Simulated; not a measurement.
Reaction (substitution at a C–S bond): `CS[SiH](N)F` + `[F][In]([F])[SeH]` → `C[Se][In]([F])[F]` + `N[SiH](F)S`

Isolated molecules relaxed with PBE0-D4/def2-TZVP; ΔE leaves out vibrations. CCSD(T)/CBS is the MP2 limit (def2-TZVPP, def2-QZVPP) plus CCSD(T) − MP2 in def2-TZVPP, frozen cores. Functionals use def2-TZVPP. def2 core potentials past Kr. For In, Se outer-core shells are correlated without core-valence functions, which leaves a few kJ/mol of doubt a bond. Scalar relativity is left out up to krypton. Each species was taken in one conformer, which may not be the lowest.

`CS[SiH](N)F`:

Cartesian coordinates in Å:
```
C -0.162 0.764 -1.997
S -0.994 -0.350 -0.827
Si 0.127 0.007 0.926
N -0.148 -1.313 1.943
F 1.652 0.216 0.470
H -0.322 1.807 -1.726
H -0.611 0.580 -2.972
H 0.904 0.551 -2.044
H -0.209 1.243 1.666
H -0.094 -1.242 2.945
H -0.142 -2.264 1.616
```

`[F][In]([F])[SeH]`:

Z-matrix (Å, degrees):
```
In
F 1 1.934
Se 1 2.459 2 124.0
F 1 1.932 2 111.5 3 180.0
H 3 1.471 1 89.9 2 -0.0
```

`C[Se][In]([F])[F]`:

Cartesian coordinates in Å:
```
C -0.516 0.989 -1.054
Se -0.783 -0.953 -0.910
In 0.518 -1.300 1.144
F 1.388 0.200 2.019
F 0.847 -2.941 2.112
H 0.538 1.225 -1.166
H -1.056 1.279 -1.953
H -0.936 1.500 -0.192
```

`N[SiH](F)S`:

Z-matrix (Å, degrees):
```
Si
F 1 1.602
S 1 2.122 2 106.4
N 1 1.688 2 115.9 3 -117.7
H 1 1.477 2 105.1 3 123.0
H 3 1.344 1 93.8 2 29.0
H 4 1.006 1 122.0 2 -87.7
H 4 1.006 1 122.7 2 73.2
```

```csv
level,ΔE (kJ/mol),difference from CCSD(T)/CBS
PBE-D4,-5.9,1.1
PBE0-D4,-4.5,2.5
ωB97X-V,-3.9,3.1
ωB97M-V,-4.5,2.5
PBE0,-4.8,2.2
HF/def2-TZVPP,-4.0,3.0
MP2/def2-TZVPP,-9.8,-2.8
MP2/def2-QZVPP,-8.8,-1.8
SCS-MP2/def2-QZVPP,-8.5,-1.5
HF/CBS(def2),-3.7,3.3
CCSD(T)/CBS,-7.0,0
```

Largest T1 diagnostic among the species: 0.015.

In def2-TZVPP, CCSD(T) changes the Hartree–Fock value by −4.5 kJ/mol (the triples alone add −0.2 kJ/mol) and MP2 changes it by −5.8 kJ/mol.

CCSD(T)/CBS has its own doubt, a few kJ/mol and more with outer-core shells, so smaller differences from it don't rank the levels.

Wall times of runs on species here (5 to 11 atoms): PBE-D4/def2-TZVPP single point (4 runs), 2.1 to 2.9 s each on 2 to 4 threads; B97M-V/def2-TZVPP single point (3 runs), 7 to 9.5 s each on 2 to 4 threads; MP2/def2-QZVPP single point (3 runs), 16 to 24 s each on 2 to 4 threads; CCSD(T)/def2-TZVPP single point (4 runs), 3.9 s to 4.2 min each on 2 to 4 threads, plus one NVIDIA H100 GPU for one of the runs. They ran on various AMD EPYC and Arm Neoverse processors. The hosts and some GPUs were shared, and the program was a development build.
